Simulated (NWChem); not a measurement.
System: GaH$_{3}$SF$_{2}$; SMILES of its parts S.[GaH]([F])[F]

NWChem input:

```
start job
memory heap 200 mb stack 900 mb global 1100 mb
geometry units angstroms noautoz
  Ga     0.004457     0.647150    -0.330900
  H     -0.006693     1.049340    -1.824623
  F      1.460520     0.757081     0.665744
  F     -1.434619     0.762792     0.689333
  S      0.002822    -1.928347    -0.050882
  H      0.994666    -1.704676     0.843592
  H     -0.971321    -1.702523     0.862296
end
basis spherical
  * library def2-svp
end
dft
  xc pw6b95
  iterations 150
  mulliken
end
task dft energy
```

The geometry was optimised at PBE0/def2-SVP.

Task: Predict the main results of this run. (PW6B95/def2-SVP.) Quantities: energy (Ha); highest occupied level (eV); orbital gap (eV); dipole (D).

Result: 
- energy (Ha) = -2525.58
- highest occupied level (eV) = -9.05
- orbital gap (eV) = 8.99
- dipole (D) = 3.25
